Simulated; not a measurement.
The numbers below are computed, except where a source is named.
Th, configuration [Rn] 6d4 (not the ground configuration). Level of theory: Dirac Kohn-Sham, PBE, spin-unpolarised, spherical densities, finite nucleus; open shells are shared between the two j in proportion to 2j + 1; Fermi nuclear charge, rms radius 5.7848 fm (a radial shooting solver on a logarithmic mesh with Libxc functionals).

Spin-orbit splittings of the eigenvalues, e(l+1/2) - e(l-1/2), with zeta = 2 splitting/(2l+1) and mean radii in bohr:

shell  occ.  splitting (eV)  zeta (eV)  <r> j=l-1/2  <r> j=l+1/2
2p        6            3433       2288      0.04746      0.05741
3p        6           786.1      524.1       0.1430       0.1610
3d       10           161.4      64.54       0.1390       0.1443
4p        6           202.6      135.1       0.3303       0.3663
4d       10           37.48      14.99       0.3643       0.3752
4f       14           9.555      2.730       0.3676       0.3731
5p        6           46.40      30.93       0.7288       0.8077
5d       10           6.836      2.734       0.9134       0.9418
6p        6           7.677      5.118        1.731        1.964
6d        4          0.4465     0.1786        3.274        3.509

The run behind this took 0.18 s on one thread (processor not recorded).
